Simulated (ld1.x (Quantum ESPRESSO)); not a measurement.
Pseudopotential generation for Cr (Z = 24): ultrasoft, PBE, scalar-relativistic.

ld1.x (Quantum ESPRESSO) 7.5 was run on this input:

```
&input
   title='Cr', zed=24., rel=1, dft='PBE', iswitch=3,
   config='[Ar] 3d5 4s1 4p0',
   nld=3, rlderiv=3.55, eminld=-2.0, emaxld=5.0, deld=0.02
 /
 &inputp
   pseudotype=3, tm=.true., lloc=-1, rcloc=1.60,
   nlcc=.true., new_core_ps=.true., rcore=1.85,
   file_pseudopw='Cr.UPF', file_wfcaegen='ae.wfc', file_wfcncgen='nc.wfc', file_beta='beta', file_chi='chi', file_wfcusgen='us.wfc'
 /
6
4S  1  0   1.00   0.00  2.60  3.10  0.0
4S  1  0   0.00   0.10  2.60  3.10  0.0
4P  2  1   0.00   0.00  3.10  3.25  0.0
4P  2  1   0.00   2.85  3.10  3.25  0.0
3D  3  2   5.00   0.00  1.65  1.90  0.0
3D  3  2   0.00   0.70  1.65  1.90  0.0
 &test
   configts(1)='3d5 4s1 4p0'
 /
```

Command:

```bash
ld1.x < Cr.in > Cr.out
```

The program printed (shortened: banner, matrices, multipoles, cross overlaps and the repeated all-electron block are left out):

```
Program LD1 v.7.5
     --------------------------- All-electron run ----------------------------

     Cr
     scalar relativistic calculation

     atomic number is 24.00
     dft =PBE   lsd =0 sic =0 latt =0  beta=0.20 tr2=1.0E-14
     Exchange-correlation= PBE
                           (   1   4   3   4   0   0   0)
     mesh =1183 r(mesh) =  99.18097 a.u. xmin = -7.00 dx = 0.01250
     1 Ry =  13.60569312 eV, c = 137.03599908

     n l     nl                  e(Ry)          e(Ha)          e(eV)
     1 0     1S 1( 2.00)      -432.2430      -216.1215     -5880.9659
     2 0     2S 1( 2.00)       -49.0343       -24.5172      -667.1462
     2 1     2P 1( 6.00)       -41.2106       -20.6053      -560.6988
     3 0     3S 1( 2.00)        -5.4382        -2.7191       -73.9910
     3 1     3P 1( 6.00)        -3.3400        -1.6700       -45.4429
     3 2     3D 1( 5.00)        -0.2141        -0.1070        -2.9129
     4 0     4S 1( 1.00)        -0.2945        -0.1473        -4.0069
     4 1     4P 1( 0.00)        -0.0727        -0.0363        -0.9885

     final scf error:  2.9E-15 reached in  30 iterations

     Etot =   -2101.058399 Ry,   -1050.529200 Ha,  -28586.355814 eV

     Ekin =    2122.324354 Ry,    1061.162177 Ha,   28875.693865 eV
     Encl =   -5013.937674 Ry,   -2506.968837 Ha,  -68218.097330 eV
     Eh   =     887.776586 Ry,     443.888293 Ha,   12078.815786 eV
     Exc  =     -97.221665 Ry,     -48.610832 Ha,   -1322.768135 eV

     normalization and overlap integrals

     s(1S/1S) =  1.000000  <r> =   0.0636  <r2> =    0.0054  r(max) =   0.0417
     s(2S/2S) =  1.000000  <r> =   0.2931  <r2> =    0.1015  r(max) =   0.2428
     s(2P/2P) =  1.000000  <r> =   0.2598  <r2> =    0.0831  r(max) =   0.1988
     s(3S/3S) =  1.000000  <r> =   0.9019  <r2> =    0.9400  r(max) =   0.7764
     s(3P/3P) =  1.000000  <r> =   0.9660  <r2> =    1.1034  r(max) =   0.7961
     s(3D/3D) =  1.000000  <r> =   1.5165  <r2> =    3.3298  r(max) =   0.8369
     s(4S/4S) =  1.000000  <r> =   3.4357  <r2> =   13.7956  r(max) =   2.7441
     s(4P/4P) =  1.000000  <r> =   5.2574  <r2> =   33.3166  r(max) =   3.9430

     ------------------------ End of All-electron run ------------------------

     --------------------- Generating US pseudopotential ---------------------

      Generating local potential from pseudized AE potential:
      Matching radius rcloc =   1.6000

      Local pseudo, rcloc= 1.603 Estimated cut-off energy=     9.68 Ry

      Computing core charge for nlcc:

       r > 1.86 : true rho core
      Core charge pseudized with two Bessel functions
      Integrated core pseudo-charge :   4.62

      Wfc   4S  rcut= 2.578  Using Troullier-Martins method
      Wfc-us  4S rcutus= 3.071  Estimated cut-off energy=     4.85 Ry

      Wfc   4S  rcut= 2.578  Using Troullier-Martins method
      Wfc-us  4S rcutus= 3.071  Estimated cut-off energy=     5.70 Ry

      Wfc   4P  rcut= 3.071  Using Troullier-Martins method
      Wfc-us  4P rcutus= 3.228  Estimated cut-off energy=     6.99 Ry

      Wfc   4P  rcut= 3.071  Using Troullier-Martins method
      Wfc-us  4P rcutus= 3.228  Estimated cut-off energy=    15.40 Ry

      Wfc   3D  rcut= 1.644  Using Troullier-Martins method
      Wfc-us  3D rcutus= 1.910  Estimated cut-off energy=    31.63 Ry

      Wfc   3D  rcut= 1.644  Using Troullier-Martins method
      Wfc-us  3D rcutus= 1.910  Estimated cut-off energy=    50.49 Ry

     ------------------- End of pseudopotential generation -------------------

     Computing logarithmic derivative in   3.54563
     Computing logarithmic derivative in   3.54563
     Computing the partial wave expansion
     R is outside the sphere for l=    0 j= 0.00
     R is outside the sphere for l=    0 j= 0.00
     R is outside the sphere for l=    1 j= 0.00
     R is outside the sphere for l=    1 j= 0.00
     R is outside the sphere for l=    2 j= 0.00
     R is outside the sphere for l=    2 j= 0.00

     ---------------------- Testing the pseudopotential ----------------------

     Cr
     scalar relativistic calculation

     atomic number is 24.00   valence charge is  6.00
     dft =PBE   lsd =0 sic =0 latt =0  beta=0.20 tr2=1.0E-14
     mesh =1183 r(mesh) =  99.18097 xmin = -7.00 dx = 0.01250

     n l     nl             e AE (Ry)        e PS (Ry)    De AE-PS (Ry)
     3 2     3D   1( 5.00)       -0.21409       -0.21409        0.00000
     1 0     4S   1( 1.00)       -0.29450       -0.29450        0.00000
     2 1     4P   1( 0.00)       -0.07265       -0.07265        0.00000

     eps = 6.1E-15  iter =  6

     Etot =   -2101.058399 Ry,   -1050.529200 Ha,  -28586.355814 eV
     Etotps =   -24.966640 Ry,     -12.483320 Ha,    -339.688440 eV

     Ekin =      11.391358 Ry,       5.695679 Ha,     154.987325 eV
     Encl =     -54.953314 Ry,     -27.476657 Ha,    -747.677922 eV
     Ehrt =      19.135491 Ry,       9.567745 Ha,     260.351615 eV
     Ecxc =     -12.008631 Ry,      -6.004315 Ha,    -163.385747 eV
     (Ecc =      -5.184175 Ry,      -2.592087 Ha,     -70.534293 eV)
     Epseu=      11.468456 Ry,       5.734228 Ha,     156.036289 eV

     ---------------------- End of pseudopotential test ----------------------
```

A Bessel basis up to 400 Ry misses an occupied level by 0.02 Ry, so cutoffs were not judged. Note: ghost state, extra bound levels that the all-electron valence spectrum of the same l lacks: s at -29.6 eV (other channels not judged).

Generation and configuration tests took about 1.5 s on one core of a shared server CPU.

Transferability test of the new file with ld1.x, input:

```
&input
   title='Cr', zed=24., rel=1, dft='PBE', iswitch=2,
   config='[Ar] 3d5 4s1 4p0'
 /
 &test
   file_pseudo='Cr.UPF', nconf=8,
   configts(1)='3d5 4s1 4p0',
   configts(2)='3d5 4s0 4p0',
   configts(3)='3d4 4s0 4p0',
   configts(4)='3d3 4s0 4p0',
   configts(5)='3d5.5 4s0.5 4p0',
   configts(6)='3d5 4s0.5 4p0',
   configts(7)='3d4 4s2 4p0',
   configts(8)='3d2 4s0 4p0'
 /
```

```bash
ld1.x < Cr.test.in > Cr.test.out
```

Pseudopotential blocks of its output, shortened (energy terms left out; the distinct warnings before each block abridged to one line each):

```
     ---------------------- Testing the pseudopotential ----------------------

     n l     nl             e AE (Ry)        e PS (Ry)    De AE-PS (Ry)
     3 2     3D   1( 5.00)       -0.21409       -0.21409        0.00000
     1 0     4S   1( 1.00)       -0.29450       -0.29450        0.00000
     2 1     4P   1( 0.00)       -0.07265       -0.07265        0.00000

     eps = 6.1E-15  iter =  6

     Etot =   -2101.058399 Ry,   -1050.529200 Ha,  -28586.355814 eV
     Etotps =   -24.966640 Ry,     -12.483320 Ha,    -339.688440 eV

     ---------------------- End of pseudopotential test ----------------------

          ---------------------- Testing the pseudopotential ----------------------

     n l     nl             e AE (Ry)        e PS (Ry)    De AE-PS (Ry)
     3 2     3D   1( 5.00)       -0.72577       -0.72313       -0.00264
     1 0     4S   1( 0.00)       -0.73147       -0.73328        0.00181
     2 1     4P   1( 0.00)       -0.44104       -0.44345        0.00241

     eps = 6.4E-16  iter =  9

     Etot =   -2100.551196 Ry,   -1050.275598 Ha,  -28579.454958 eV
     Etotps =   -24.458499 Ry,     -12.229250 Ha,    -332.774836 eV
     dEtot_ae =       0.507204 Ry
     dEtot_ps =       0.508140 Ry,   Delta E=      -0.000937 Ry

     ---------------------- End of pseudopotential test ----------------------

          Warning: n=2, l=1 expected 0 nodes, found 1
     ---------------------- Testing the pseudopotential ----------------------

     n l     nl             e AE (Ry)        e PS (Ry)    De AE-PS (Ry)
     3 2     3D   1( 4.00)       -1.67988       -1.72307        0.04319  !
     1 0     4S   1( 0.00)       -1.37009       -1.37791        0.00782  !
     2 1     4P   1( 0.00)       -0.98872       -1.22367        0.23495  !

     eps = 9.3E-15  iter =  9

     Etot =   -2099.371357 Ry,   -1049.685678 Ha,  -28563.402430 eV
     Etotps =   -23.260399 Ry,     -11.630200 Ha,    -316.473852 eV
     dEtot_ae =       1.687043 Ry
     dEtot_ps =       1.706241 Ry,   Delta E=      -0.019198 Ry

     ---------------------- End of pseudopotential test ----------------------

          ---------------------- Testing the pseudopotential ----------------------

     n l     nl             e AE (Ry)        e PS (Ry)    De AE-PS (Ry)
     3 2     3D   1( 3.00)       -2.87533       -2.94160        0.06627  !
     1 0     4S   1( 0.00)       -2.13084       -2.14621        0.01537  !
     2 1     4P   1( 0.00)       -1.66504       -1.66504        0.00000

     eps = 9.6E-15  iter = 14

     Etot =   -2097.111372 Ry,   -1048.555686 Ha,  -28532.653769 eV
     Etotps =   -20.940097 Ry,     -10.470049 Ha,    -284.904534 eV
     dEtot_ae =       3.947027 Ry
     dEtot_ps =       4.026543 Ry,   Delta E=      -0.079515 Ry

     ---------------------- End of pseudopotential test ----------------------

          ---------------------- Testing the pseudopotential ----------------------

     n l     nl             e AE (Ry)        e PS (Ry)    De AE-PS (Ry)
     3 2     3D   1( 5.50)       -0.14274       -0.13814       -0.00460
     1 0     4S   1( 0.50)       -0.27284       -0.27645        0.00361
     2 1     4P   1( 0.00)       -0.06427       -0.06686        0.00258

     eps = 7.4E-15  iter = 11

     Etot =   -2101.005039 Ry,   -1050.502520 Ha,  -28585.629816 eV
     Etotps =   -24.910954 Ry,     -12.455477 Ha,    -338.930799 eV
     dEtot_ae =       0.053360 Ry
     dEtot_ps =       0.055686 Ry,   Delta E=      -0.002326 Ry

     ---------------------- End of pseudopotential test ----------------------

          ---------------------- Testing the pseudopotential ----------------------

     n l     nl             e AE (Ry)        e PS (Ry)    De AE-PS (Ry)
     3 2     3D   1( 5.00)       -0.45608       -0.45449       -0.00160
     1 0     4S   1( 0.50)       -0.50443       -0.50530        0.00087
     2 1     4P   1( 0.00)       -0.24687       -0.24770        0.00083

     eps = 6.4E-15  iter = 10

     Etot =   -2100.859459 Ry,   -1050.429729 Ha,  -28583.649091 eV
     Etotps =   -24.767461 Ry,     -12.383730 Ha,    -336.978472 eV
     dEtot_ae =       0.198940 Ry
     dEtot_ps =       0.199179 Ry,   Delta E=      -0.000239 Ry

     ---------------------- End of pseudopotential test ----------------------
```

The test run then stopped with an error in chargeps: “negative rho”.
